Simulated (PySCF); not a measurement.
Species: C2H7FOSi2.
SMILES with atom numbers: `[F:1]/[CH:2]=[CH:3]\[SiH2:4][O:5][SiH3:6]` (hydrogens: H7 on C2; H8 on C3; H9, H10 on Si4; H11, H12, H13 on Si6)

Method used: PySCF 2.14.0, PBE0-D3(BJ)/def2-SVP geometry optimisation, gas phase.

Task: What internal coordinates does the optimisation give?

Result: 
| bond | length (Å) | order |
| --- | --- | --- |
| F1–C2 | 1.332 | single |
| C2=C3 | 1.330 | double |
| C3–Si4 | 1.867 | single |
| Si4–O5 | 1.660 | single |
| O5–Si6 | 1.656 | single |
| C2–H7 | 1.096 | single |
| C3–H8 | 1.095 | single |
| Si4–H9, Si4–H10 | 1.492 | single |
| Si6–H11, Si6–H12, Si6–H13 | 1.493 | single |

Bonds in one row agree within 0.01 Å and their mean is given. Orders are formal, as drawn. A selection of angles:
| angle | degrees |
| --- | --- |
| F1–C2–C3 | 121.8 |
| F1–C2–H7 | 111.7 |
| C3–C2–H7 | 126.6 |
| C2–C3–Si4 | 123.7 |
| C2–C3–H8 | 116.1 |
| Si4–C3–H8 | 120.2 |
| C3–Si4–O5 | 108.4 |
| C3–Si4–H9 | 111.0 |
| C3–Si4–H10 | 110.2 |
| O5–Si4–H9 | 107.5 |
| O5–Si4–H10 | 110.2 |
| H9–Si4–H10 | 109.5 |
| Si4–O5–Si6 | 145.5 |
| O5–Si6–H11 | 109.2 |
| O5–Si6–H13 | 110.5 |
| H11–Si6–H12 | 109.2 |

Dihedral angles: F1–C2–C3–Si4 0° (synperiplanar); C2–C3–Si4–O5 164° (antiperiplanar); C3–Si4–O5–Si6 -76° (synclinal). The mirror-image conformer, all signs reversed, is as good.

O5 (siloxane oxygen) is bent (angle 145.5°). Si6 (oxygen-bound silicon) is tetrahedral (angles from 109.1° to 110.5°). Si4 (oxygen-bound silicon) is tetrahedral (angles from 107.5° to 111.0°).

Point group: C1 (no symmetry element, even within 0.4 Å). No PBE0-D3(BJ)/def2-SVP frequencies stand behind this structure, so it isn't proved a minimum. One conformer, not necessarily the lowest.

The run took 2.5 min wall on one thread, Arm Neoverse N1 (aarch64), no GPU, shared host, and the process peaked at 0.53 GiB of memory. This is the geometry optimisation.
